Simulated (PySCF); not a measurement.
Electrostatic solvation of a mixed set.

Level: PBE0/pcSseg-1 in PySCF, non-relativistic, each on one gas-phase PBE0-D3(BJ)/def2-SVP geometry that isn't relaxed in the solvent. The solvent is an IEF-PCM continuum (Bondi radii, 1.10 Å for H, scaled by 1.2). Specific hydrogen bonds and non-electrostatic terms are outside this model.

Question: Order them by E(solvent) − E(gas) in cyclohexane (ε = 2.017), most negative first (kJ/mol).
A. `C=C(C)C#Cc1nccn1[SiH3]`
B. `[CH:1]#[C:2][CH2:3][C:4](=[CH2:5])[c:6]1[cH:7][n:8][cH:9][n:10]1[SiH3:11]` with C2–C3–C4–C5 -117°, C3–C4–C6–C7 28°
C. `[CH3:1][SiH2:2][CH:3]([SiH3:4])[SiH3:5]` with C1–Si2–C3–Si4 -65°
D. `[CH2:1]=[CH:2][N:3]1[CH2:4][CH2:5][CH2:6][NH:7]1` with C1–C2–N3–C4 155°, C2–N3–C4–C5 -172°, N3–C4–C5–C6 -2°, C4–C5–C6–N7 24°, C5–C6–N7–N3 -38°

Answer: B (-15.2), A (-12.0), D (-9.4), C (-1.9).

```csv
SMILES,charge,ΔE (kJ/mol),polarisation term (kJ/mol),HOMO shift (eV),dipole gas (D),dipole solvent (D),atoms
C#CCC(=C)c1cncn1[SiH3],0,-15.2,-16.2,0.00,3.16,3.63,21
C=C(C)C#Cc1nccn1[SiH3],0,-12.0,-13.0,-0.03,3.31,3.80,21
C=CN1CCCN1,0,-9.4,-10.0,-0.05,2.88,3.29,17
C[SiH2]C([SiH3])[SiH3],0,-1.9,-2.0,+0.09,1.21,1.36,17
```

The polarisation term is half the interaction of the solute with the induced surface charges.

Run times: 8 timed runs behind this (PBE0/pcSseg-1 NMR shielding; inputs of 17 to 21 atoms) took 20 to 95 s of wall time each (median 35 s), on one thread of various Arm Neoverse processors. The hosts were shared, so the times are rough.
